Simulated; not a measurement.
Gas-phase electronic energies from the program, PBE0-D4/def2-TZVP geometries. CCSD(T)/CBS adds triple-zeta CCSD(T) − MP2 to the extrapolated MP2 energy (def2 sets, frozen cores). DFT in def2-TZVPP. B3LYP here is the variant with VWN-RPA as its local correlation; programs differ in this. For Br outer-core shells are correlated without core-valence functions, which leaves a few kJ/mol of doubt a bond. Scalar relativity is left out up to krypton. One conformer a species, not always the lowest.

`C=CCOC(F)(F)F` + HBr → `FC(F)(F)Br` + `C=CCO`  (substitution at a C–O bond)

```tsv
level	ΔE (kJ/mol)
PBE-D4	45.4
B3LYP-D4	56.0
ωB97X-V	63.6
B2PLYP	56.7
PBE0	54.3
SCS-MP2/def2-TZVPP	59.9
CCSD(T)/def2-TZVPP	64.7
MP2/def2-QZVPP	55.9
```

Question: What does CCSD(T)/CBS give? (An estimate is asked.)

Answer: Computed: +59.4 kJ/mol. The listed levels differ from it by -14.0, -3.4, 4.2, -2.7, -5.1, 0.5, 5.3, -3.5 kJ/mol.

Largest T1 diagnostic among the species: 0.012.

The D4 term adds +3.6 kJ/mol with B3LYP and +2.6 kJ/mol with PBE0; it sums over pairs of atoms, weighted by their polarisabilities, and B3LYP, whose exchange is more repulsive, gets the larger term. From PBE to PBE0 (25 % exact exchange), in def2-TZVPP and without D4, ΔE moves by +11.6 kJ/mol.

CCSD(T)/CBS has its own doubt, a few kJ/mol and more with outer-core shells, so smaller differences from it don't rank the levels.

Wall times of runs on species here (2 to 13 atoms): PBE-D4/def2-TZVPP single point (4 runs), 0.55 to 3.9 s each on 2 to 4 threads, plus one NVIDIA H100 GPU for one of the runs; PBE0-D4/def2-TZVP vibrational analysis (3 runs), 3.5 to 60 s each on 2 to 4 threads. They ran on various AMD EPYC and Arm Neoverse processors. The hosts and some GPUs were shared, so the times are rough. The program was a development build.
